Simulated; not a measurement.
Correlation energies from several functionals, in hartree. Species: Mo [Kr] 4d5 5s1; Po4+ [Hg]; F2+ [He] 2s2 2p3. Calculated with a radial shooting solver on a logarithmic mesh with Libxc functionals: non-relativistic Kohn-Sham, LDA (Slater exchange, Perdew-Wang correlation), spin-polarised, spherical densities, point nucleus. Every spin shell is full or empty, so the densities are truly spherical. Functionals are evaluated on that one density, not self-consistently.

| functional | Mo | Po4+ | F2+ |
|---|---|---|---|
| PW92 | -3.8147 | -8.5824 | -0.48605 |
| VWN5 | -3.8323 | -8.6171 | -0.48887 |
| PZ | -3.8074 | -8.5909 | -0.47793 |
| Wigner | -2.0736 | -4.3600 | -0.27787 |
| Chachiyo | -3.7587 | -8.4928 | -0.47008 |
| LYP | -2.0000 | -4.4369 | -0.21818 |
| P86 | -2.3611 | -5.6624 | -0.21372 |
| PW91 | -2.2538 | -5.4126 | -0.21756 |
| AM05 | -3.5420 | -8.0973 | -0.43435 |
| OP (B88) | -1.9302 | -4.3596 | -0.22031 |
| TPSS | -2.0763 | -5.0394 | -0.19923 |
| revTPSS | -2.1039 | -5.0781 | -0.20657 |
| SCAN | -2.0871 | -5.0671 | -0.19587 |
| r2SCAN | -2.1045 | -5.0830 | -0.19722 |
| Tao-Mo | -1.9967 | -4.9334 | -0.16734 |

Time and hardware: 3 timed runs behind this needed 0.09 to 0.27 s of wall time each, on one thread (processor not recorded).
